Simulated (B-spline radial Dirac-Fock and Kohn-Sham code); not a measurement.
## Electron momentum distribution of Rn⁶¹⁺: Compton profiles

System: Rn⁶¹⁺, configuration [Ar] 3d7.

These are calculated numbers from an atomic code on a B-spline grid; the model is the impulse approximation on relativistic Hartree-Fock (Dirac-Fock) wave functions, averaged over the configuration. pz is in atomic units of momentum; subshell profiles are per electron, for a selection of subshells; open shells are spread over both j values by their weights.

```csv
pz,J total,J 2p1/2,J 3p1/2,J 3p3/2,J 3d5/2
5,0.6350,0.0141,0.0345,0.0369,0.0257
7,0.5794,0.0141,0.0316,0.0328,0.0254
10,0.4773,0.0139,0.0240,0.0232,0.0238
15,0.3139,0.0130,0.0104,0.00838,0.0175
20,0.2021,0.0115,0.00336,0.00268,0.0102
30,0.09240,0.00766,0.00146,0.00183,0.00247
40,0.04701,0.00439,0.00123,0.00123,0.000549
60,0.01603,0.00128,0.000426,0.000288,3.69e-05
100,0.003677,0.000147,4.70e-05,1.84e-05,< 1e-6
```

Q: What is the peak value J(0), and which subshell contributes most to it?

A: J(0) = 0.6959. The 3p3/2 subshell gives the largest part, 22 %.

Mean momentum ⟨p⟩ by subshell (a.u.): 1s1/2 98.3, 2s1/2 35.2, 2p1/2 45.9, 2p3/2 38.4, 3s1/2 18.4, 3p1/2 21.8, 3p3/2 19.7, 3d3/2 23.5, 3d5/2 22.8.
